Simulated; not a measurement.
Reactions of C2H7ClGeSe (`[CH3][Ge]([CH3])([Cl])[SeH]`).

Isolated molecules relaxed with PBE0-D4/def2-TZVP; ΔE leaves out vibrations. CCSD(T)/CBS is the MP2 limit (def2-TZVPP, def2-QZVPP) plus CCSD(T) − MP2 in def2-TZVPP, frozen cores. This one scheme is used for every species. def2 core potentials past Kr. For Br, Ga, Ge, Se, Sn outer-core shells are correlated without core-valence functions, which leaves a few kJ/mol of doubt a bond. Scalar relativity is left out up to krypton. Each species was taken in one conformer, which may not be the lowest.

```csv
reaction,CCSD(T)/CBS(def2) (kJ/mol)
`[CH3][Ge]([CH3])([Cl])[SeH]` + `CC(O)(S)S` → `[CH3][Ge]([CH3])([CH3])[Cl]` + `OC(S)(S)[SeH]`,101
`[CH3][Ge]([CH3])([Cl])[SeH]` + `[F][Ge]([F])([F])[F]` → `[F][Ge]([F])([F])[SeH]` + `[CH3][Ge]([CH3])([F])[Cl]`,?
`[CH3][Ge]([CH3])([Cl])[SeH]` + `[NH2][Al]([OH])[SH]` → `C[NH][Al]([OH])[SH]` + `[CH3][GeH]([Cl])[SeH]`,?
`[CH3][Ge]([CH3])([Cl])[SeH]` + `[OH][SnH2][OH]` → `[CH3][SnH]([OH])[OH]` + `[CH3][GeH]([Cl])[SeH]`,3
`[CH3][Ge]([CH3])([Cl])[SeH]` + `[NH2][AlH2]` → `[NH2][AlH][SeH]` + `[CH3][GeH]([CH3])[Cl]`,?
`[CH3][Ge]([CH3])([Cl])[SeH]` + `[F][GaH][F]` → `[CH3][GeH]([CH3])[Cl]` + `[F][Ga]([F])[SeH]`,-26
`[CH3][Ge]([CH3])([Cl])[SeH]` + `[OH][Ga]([SH])[Br]` → `[CH3][GeH]([Cl])[SeH]` + `C[O][Ga]([SH])[Br]`,98
`[CH3][Ge]([CH3])([Cl])[SeH]` + `CO[SiH2]F` → `F[SiH2]OC[SeH]` + `[CH3][GeH]([CH3])[Cl]`,109
`[CH3][Ge]([CH3])([Cl])[SeH]` + `CS[Si]S` → `CS[Si]SC` + `[CH3][GeH]([Cl])[SeH]`,81
`[CH3][Ge]([CH3])([Cl])[SeH]` + `CC(C)[NH][Ge]([Cl])([Cl])[Cl]` → `CC(C)[NH][Ge]([CH3])([CH3])[Cl]` + `[Cl][Ge]([Cl])([Cl])[SeH]`,12
```

Problem. Fill in the missing values. (Estimate.)

Solution. Computed: `[CH3][Ge]([CH3])([Cl])[SeH]` + `[F][Ge]([F])([F])[F]` → `[F][Ge]([F])([F])[SeH]` + `[CH3][Ge]([CH3])([F])[Cl]`: -18.3 kJ/mol; `[CH3][Ge]([CH3])([Cl])[SeH]` + `[NH2][Al]([OH])[SH]` → `C[NH][Al]([OH])[SH]` + `[CH3][GeH]([Cl])[SeH]`: +89.5 kJ/mol; `[CH3][Ge]([CH3])([Cl])[SeH]` + `[NH2][AlH2]` → `[NH2][AlH][SeH]` + `[CH3][GeH]([CH3])[Cl]`: -54.8 kJ/mol.

Largest T1 diagnostic: 0.015, for `CS[Si]SC`.

Wall-clock times of runs on species here (4 to 22 atoms): PBE0-D4/def2-TZVPP single point (26 runs), 0.65 to 20 s each on 2 to 6 threads, plus one NVIDIA H100 GPU for 3 of the runs; PBE0-D4/def2-TZVP vibrational analysis (20 runs), 7 s to 10 min each on 2 to 5 threads, plus one NVIDIA H100 GPU for 3 of the runs. They ran on various AMD EPYC, Arm Neoverse and Intel Xeon processors (where recorded). Some hosts and some GPUs were shared with other jobs. The program was a development build.
